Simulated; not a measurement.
The numbers below are computed, except where a source is named.
Neutral bohrium inside a hard spherical wall (all orbitals vanish at R), configuration held at [Rn] 5f14 6d5 7s2 and not refilled when levels cross. Level of theory: scalar-relativistic Kohn-Sham, LDA (Slater exchange, Perdew-Wang correlation), spin-unpolarised, spherical densities, finite nucleus; Fermi nuclear charge, rms radius 5.97 fm (estimated from 0.836 A^(1/3) + 0.57 fm) (a radial shooting solver on a logarithmic mesh with Libxc functionals). Eigenvalues in eV, with the zero of energy where the potential of the charges vanishes at infinity; a dash marks a level that is unbound or too diffuse for the functional's potential to be trusted. A positive occupied level is held by the wall or, in an anion where self-interaction has pushed it up, behind a barrier. The pressure on the wall is -dE/dV.

R (bohr),E (hartree),kinetic (hartree),e(6p),e(5f),e(7s),e(6d),"e(7p, empty)","e(7d, empty)",pressure (GPa)
free,-41460.2383,52854.726,-44.009,-36.305,-7.490,-4.644,-1.242,-,0
12,-41460.2383,52854.726,-44.007,-36.303,-7.489,-4.642,-1.207,2.064,0.000304
4,-41459.6175,52857.982,-36.520,-28.197,1.013,2.638,14.668,36.174,133
3.5,-41458.9191,52861.090,-32.335,-23.451,7.900,7.467,25.903,53.912,393
3,-41457.2424,52868.309,-25.313,-15.409,22.108,16.456,47.778,85.266,1350
2.5,-41452.6297,52887.658,-11.475,-0.200,55.038,35.452,94.512,146.46,5720
2,-41437.3232,52948.495,23.115,32.877,142.88,83.478,207.93,283.55,32400
1.5,-41371.5009,53187.345,142.91,120.68,423.64,241.34,541.89,658.68,280000

Time and hardware: 8 timed runs behind this took 0.22 to 0.27 s of wall time each (median 0.23 s), on one thread (processor not recorded).
